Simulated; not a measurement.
Reaction (substitution at a C–O bond): `C[O][Mo]([NH2])(=[O])=[O]` + `[SH][Zn][Cl]` → `C[S][Zn][Cl]` + `[NH2][Mo](=[O])(=[O])[OH]`

Gas-phase electronic energies from the program, PBE0-D4/def2-TZVP geometries. CCSD(T)/CBS is the MP2 limit (def2-TZVPP, def2-QZVPP) plus CCSD(T) − MP2 in def2-TZVPP, frozen cores. Functionals use def2-TZVPP. B3LYP here is the variant with VWN-RPA as its local correlation; programs differ in this. Elements past krypton have def2 core potentials. For Mo outer-core shells are correlated without core-valence functions, which leaves a few kJ/mol of doubt a bond. Scalar relativity is left out up to krypton. Each species was taken in one conformer, which may not be the lowest.

Task: Is it downhill or uphill in electronic energy at CCSD(T)/CBS, and by how much? (An estimate is asked.)

Result: the program gave: Downhill: ΔE = -21.3 kJ/mol.

Task: What do these levels give: B3LYP-D4, r2SCANh-D4, B2PLYP, HF/def2-TZVPP, MP2/def2-TZVPP, MP2/CBS(def2)? (Best estimate.)

Result: The calculation gave: B3LYP-D4 -16.7, r2SCANh-D4 -20.3, B2PLYP -17.5, HF/def2-TZVPP -11.0, MP2/def2-TZVPP -20.8, MP2/CBS(def2) -26.1 kJ/mol.

Largest T1 diagnostic among the species: 0.025, so the coupled-cluster value is less sure than usual.

At CCSD(T), def2-SVP lies +21.9 kJ/mol from the extrapolated value and def2-TZVPP +5.3 kJ/mol. In def2-TZVPP, CCSD(T) changes the Hartree–Fock value by −5.1 kJ/mol (the triples alone add +0.1 kJ/mol) and MP2 changes it by −9.8 kJ/mol.

Wall-clock times of runs on species here (4 to 11 atoms): PBE0-D4/def2-TZVPP single point (4 runs), 1.2 to 4 s each; r2SCANh-D4/def2-TZVPP single point (4 runs), 2.4 to 7 s each; MP2/def2-QZVPP single point (2 runs), 13 to 31 s each; CCSD(T)/def2-TZVPP single point (2 runs), 3.2 to 12 min each. They ran on 4 threads of Arm Neoverse V2 or Intel Xeon 6975P-C (where recorded). Some hosts were shared with other jobs. The program was a development build.
